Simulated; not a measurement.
Lr2+, configuration [Rn] 5f14 7s1.

Method: scalar-relativistic Kohn-Sham, Slater X-alpha with alpha = 0.68, spin-polarised, spherical densities, finite nucleus; open shells are filled with parallel spins first (spin-orbit coupling, left out, can overturn this in heavy ions); Fermi nuclear charge, rms radius 5.95 fm (estimated from 0.836 A^(1/3) + 0.57 fm); computed with a radial shooting solver on a logarithmic mesh with Libxc functionals.

Energy parts (Ry):
total: -74947.0502
kinetic: 93147.6469
electron-nucleus: -194279.9241
Hartree: 27313.2065
exchange: -1127.9796

Orbitals (lengths in bohr, moments of r in powers of bohr; <r^-3> diverges for s and p1/2; r(90%) holds 90 % of the orbital's charge):
1s up: occ. 1; eigenvalue (Ry) -11295.05; r(90%) 0.0215; <r^2> 0.0001871
1s down: occ. 1; eigenvalue (Ry) -11295.05; r(90%) 0.0215; <r^2> 0.0001871
2s up: occ. 1; eigenvalue (Ry) -2211.300; r(90%) 0.0754; <r^2> 0.002750
2s down: occ. 1; eigenvalue (Ry) -2211.300; r(90%) 0.0754; <r^2> 0.002750
2p up: occ. 3; eigenvalue (Ry) -1752.739; r(90%) 0.0761; <r^-3> 78080; <r^2> 0.002641
2p down: occ. 3; eigenvalue (Ry) -1752.738; r(90%) 0.0761; <r^-3> 78080; <r^2> 0.002641
3s up: occ. 1; eigenvalue (Ry) -578.5450; r(90%) 0.183; <r^2> 0.01770
3s down: occ. 1; eigenvalue (Ry) -578.5450; r(90%) 0.183; <r^2> 0.01770
3p up: occ. 3; eigenvalue (Ry) -454.3888; r(90%) 0.196; <r^-3> 19820; <r^2> 0.02000
3p down: occ. 3; eigenvalue (Ry) -454.3887; r(90%) 0.196; <r^-3> 19820; <r^2> 0.02000
3d up: occ. 5; eigenvalue (Ry) -364.9347; r(90%) 0.186; <r^-3> 1956; <r^2> 0.01685
3d down: occ. 5; eigenvalue (Ry) -364.9346; r(90%) 0.186; <r^-3> 1956; <r^2> 0.01685
4s up: occ. 1; eigenvalue (Ry) -157.4228; r(90%) 0.380; <r^2> 0.07983
4s down: occ. 1; eigenvalue (Ry) -157.4224; r(90%) 0.380; <r^2> 0.07983
4p up: occ. 3; eigenvalue (Ry) -117.0628; r(90%) 0.421; <r^-3> 5527; <r^2> 0.09666
4p down: occ. 3; eigenvalue (Ry) -117.0624; r(90%) 0.421; <r^-3> 5527; <r^2> 0.09666
4d up: occ. 5; eigenvalue (Ry) -82.98869; r(90%) 0.444; <r^-3> 507.8; <r^2> 0.1043
4d down: occ. 5; eigenvalue (Ry) -82.98821; r(90%) 0.444; <r^-3> 507.9; <r^2> 0.1043
4f up: occ. 7; eigenvalue (Ry) -49.17582; r(90%) 0.443; <r^-3> 118.0; <r^2> 0.09720
4f down: occ. 7; eigenvalue (Ry) -49.17549; r(90%) 0.443; <r^-3> 118.0; <r^2> 0.09720
5s up: occ. 1; eigenvalue (Ry) -37.71736; r(90%) 0.753; <r^2> 0.3199
5s down: occ. 1; eigenvalue (Ry) -37.71730; r(90%) 0.753; <r^2> 0.3199
5p up: occ. 3; eigenvalue (Ry) -24.60032; r(90%) 0.866; <r^-3> 1473; <r^2> 0.4178
5p down: occ. 3; eigenvalue (Ry) -24.60020; r(90%) 0.866; <r^-3> 1473; <r^2> 0.4177
5d up: occ. 5; eigenvalue (Ry) -12.74327; r(90%) 1.02; <r^-3> 114.5; <r^2> 0.5593
5d down: occ. 5; eigenvalue (Ry) -12.74270; r(90%) 1.02; <r^-3> 114.5; <r^2> 0.5592
6s up: occ. 1; eigenvalue (Ry) -6.33989; r(90%) 1.67; <r^2> 1.536
6s down: occ. 1; eigenvalue (Ry) -6.33508; r(90%) 1.66; <r^2> 1.532
6p up: occ. 3; eigenvalue (Ry) -3.33366; r(90%) 2.18; <r^-3> 219.0; <r^2> 2.544
6p down: occ. 3; eigenvalue (Ry) -3.31494; r(90%) 2.16; <r^-3> 222.1; <r^2> 2.502
5f up: occ. 7; eigenvalue (Ry) -1.99849; r(90%) 1.57; <r^-3> 14.78; <r^2> 1.194
5f down: occ. 7; eigenvalue (Ry) -1.99347; r(90%) 1.56; <r^-3> 14.85; <r^2> 1.176
7s up: occ. 1; eigenvalue (Ry) -1.34276; r(90%) 4.28; <r^2> 9.996
7s down: occ. 0; eigenvalue (Ry) -1.21545; r(90%) 4.25; <r^2> 9.805

The highest occupied level is 7s up at -18.269 eV. The spin density at the nucleus is 572.5 e/bohr^3 (1s 1.9, 2s 0.4, 3s 0.3, 4s -0.2, 5s 0.4, 6s -8.5, 7s 578.3). Summed over all electrons, <r^2> = 57.02 bohr^2, which gives a Langevin (diamagnetic) susceptibility term of -45.2 x 10^-6 cm^3/mol. The density falls to 0.001 e/bohr^3 at r = 4.03 bohr. The electron density at the nucleus is 1.774e+07 e/bohr^3 (large components only). For comparison, the ionisation energy in NIST's Atomic Spectra Database is 21.80 eV (theoretical). In exact Kohn-Sham theory the highest level is minus the ionisation energy, but local and semilocal functionals leave it too shallow, through self-interaction and a potential that decays too fast; potentials with the right tail come closer.

The run behind this took 0.37 s (wall time) on one thread (processor not recorded).
